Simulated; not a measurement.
The numbers below are computed, except where a source is named.
V I, configuration [Ar] 3d3 4s1.75 4p0.25 (fractional occupations, a model configuration). Level of theory: scalar-relativistic Kohn-Sham, RPBE, spin-polarised, spherical densities, point nucleus; open shells are filled with parallel spins first (a radial shooting solver on a logarithmic mesh with Libxc functionals).

Radial electron density D(r) = 4 pi r^2 rho(r):

r (bohr)  D(r) (e/bohr)  spin D(r)
0.003869          1.391   0.000129
0.00512           2.281   0.000212
0.006828          3.720   0.000343
0.009107          5.911   0.000540
0.01215           9.071   0.000814
0.01607           13.16    0.00114
0.02144           18.18    0.00148
0.02859           23.19    0.00163
0.03813           26.73    0.00129
0.05086           27.23   0.000117
0.06729           24.64   -0.00170
0.08975           21.29   -0.00254
0.1197            21.43    0.00347
0.1597            26.14     0.0309
0.2113            29.76      0.108
0.2818            25.53      0.297
0.3758            15.25      0.668
0.5012            9.198       1.24
0.6685            10.61       1.83
0.8846            11.59       2.07
1.18              7.935       1.80
1.574             3.578       1.26
2.099             1.562      0.770
2.777            0.9910      0.437
3.704            0.6075      0.200
4.94             0.2468     0.0671
6.588           0.06535     0.0194
8.787           0.01105    0.00555
11.63          0.001186   0.000915

D(r) has 3 maxima, at r = 0.0458, 0.215, 0.823 bohr, and minima at 0.104, 0.530 bohr, inside which lie 2.14, 10.48 electrons.

Time and hardware: the run behind this took 0.16 s (wall time) on one thread (processor not recorded).
